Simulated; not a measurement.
Values are calculated unless marked as measured or tabulated.
All-electron atom: U11+ in [Hg] 6p1 (the NIST ground configuration). Code: a radial shooting solver on a logarithmic mesh with Libxc functionals. Model: non-relativistic Kohn-Sham, TPSS, spin-polarised, spherical densities, point nucleus; open shells are filled with parallel spins first (spin-orbit coupling, left out, can overturn this in heavy ions); meta-GGA in the generalised Kohn-Sham scheme; relativity is left out, which matters for an element this heavy.

Radial electron density D(r) = 4 pi r^2 rho(r):

| r (bohr) | D(r) (e/bohr) | spin D(r) |
|---|---|---|
| 0.0007295 | 3.288 | -0.00000477 |
| 0.000973 | 5.593 | -0.00000773 |
| 0.001298 | 9.372 | -0.0000118 |
| 0.001731 | 15.40 | -0.0000156 |
| 0.002309 | 24.63 | -0.0000135 |
| 0.003079 | 38.04 | 0.0000137 |
| 0.004107 | 56.07 | 0.000122 |
| 0.005477 | 77.70 | 0.000462 |
| 0.007306 | 99.44 | 0.00140 |
| 0.009744 | 115.2 | 0.00370 |
| 0.013 | 119.3 | 0.00875 |
| 0.01733 | 113.5 | 0.0181 |
| 0.02312 | 111.7 | 0.0314 |
| 0.03083 | 130.3 | 0.0417 |
| 0.04113 | 161.3 | 0.0348 |
| 0.05485 | 169.9 | 0.00767 |
| 0.07316 | 150.5 | 0.00174 |
| 0.09758 | 151.4 | 0.0552 |
| 0.1301 | 165.9 | 0.0716 |
| 0.1736 | 131.6 | -0.000208 |
| 0.2315 | 108.2 | 0.0794 |
| 0.3088 | 123.0 | 0.136 |
| 0.4118 | 82.48 | -0.00307 |
| 0.5493 | 40.76 | 0.260 |
| 0.7326 | 36.06 | 0.201 |
| 0.9771 | 21.00 | 0.0374 |
| 1.303 | 7.700 | 0.842 |
| 1.738 | 2.744 | 0.856 |
| 2.318 | 0.4618 | 0.195 |
| 3.092 | 0.01937 | 0.0101 |
| 4.124 | 0.0001267 | 0.0000800 |

D(r) has 4 maxima, at r = 0.0123, 0.0506, 0.127, 0.304 bohr, and minima at 0.0210, 0.0838, 0.221 bohr, inside which lie 1.91, 11.41, 30.72 electrons.

Run time: the calculation behind this took 0.24 s (wall time) on one thread (processor not recorded).
